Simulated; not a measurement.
C II, configuration [He] 2s1.5 2p1 3p0.5 (fractional occupations, a model configuration).

Calculated with a radial shooting solver on a logarithmic mesh with Libxc functionals: Dirac Kohn-Sham, PBE, spin-unpolarised, spherical densities, finite nucleus; open shells fill j = l - 1/2 first; Fermi nuclear charge, rms radius 2.4702 fm.

Energy parts (eV):
part                     energy
total                 -1005.171
kinetic                1003.395
electron-nucleus      -2266.339
Hartree                 382.848
exchange-correlation   -125.075

Orbitals (lengths in bohr, moments of r in powers of bohr):
orbital  occ.  eigenvalue (eV)    <r^4>
1s1/2       2        -294.5042  0.02590
2s1/2     1.5         -29.6871    10.31
2p1/2       1         -20.9557    13.36
2p3/2       0         -20.9425    13.38
3p1/2     0.5          -5.1803     1361
3p3/2       0          -5.1787     1362

The highest occupied level is 3p1/2 at -5.180 eV. The configuration is held as typed, so some empty levels lie below it. Summed over all electrons, <r^2> = 21.14 bohr^2, which gives a Langevin (diamagnetic) susceptibility term of -16.7 x 10^-6 cm^3/mol.

The calculation behind this took 0.05 s on one thread (processor not recorded).
